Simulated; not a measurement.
Reactions of C2H6OZn (`C[O][Zn][CH3]`).

Computed with an electronic-structure code on PBE0-D4/def2-TZVP structures; ΔE is electronic, products minus reactants. CCSD(T)/CBS adds triple-zeta CCSD(T) − MP2 to the extrapolated MP2 energy (def2 sets, frozen cores). This one scheme is used for every species. Triplets are unrestricted, without spin–orbit coupling. Elements past krypton have def2 core potentials. For Te outer-core shells are correlated without core-valence functions, which leaves a few kJ/mol of doubt a bond. Scalar relativity is left out up to krypton. One conformer a species, not always the lowest.

Order these by ΔE at CCSD(T)/CBS, lowest first. (An estimate is asked.)
A. `C[O][Zn][CH3]` → `[CH3][ZnH]` + `C=O`
B. `C[O][Zn][CH3]` + `F[Si](F)(F)S` → `[CH3][Zn][S][Si](F)(F)F` + CH₃OH
C. `C[O][Zn][CH3]` + `N[SiH2][TeH]` → `[CH3][Zn][TeH]` + `CO[SiH2]N`
D. `C[O][Zn][CH3]` + H₂ → `C[O][ZnH]` + CH₄
E. `C[O][Zn][CH3]` → `[CH2]` (triplet) + `C[O][ZnH]`
F. `C[O][Zn][CH3]` + `CO[SiH](O)F` → `C[O][Zn][O]C` + `C[SiH](O)F`
G. `C[O][Zn][CH3]` + `CCO[SiH3]` → `C[O][Zn][O][SiH3]` + `CCC`
H. `C[O][Zn][CH3]` + `O[SiH3]` → `C[O][Zn][OH]` + `C[SiH3]`

C (-132.5 kJ/mol), G (-104.9 kJ/mol), B (-88.1 kJ/mol), D (-36.1 kJ/mol), H (+43.3 kJ/mol), F (+81.0 kJ/mol), A (+151.4 kJ/mol), E (+467.0 kJ/mol).

Largest T1 diagnostic: 0.017, for `C[O][Zn][OH]`.

Wall times of runs on species here: PBE0-D4/def2-TZVP vibrational analysis (21 runs), 0.15 s to 3 min each. They ran on 2 to 4 threads of various AMD EPYC and Arm Neoverse processors (where recorded), plus one NVIDIA H100 GPU for 3 of the runs. Some shared hosts and GPUs; development build.
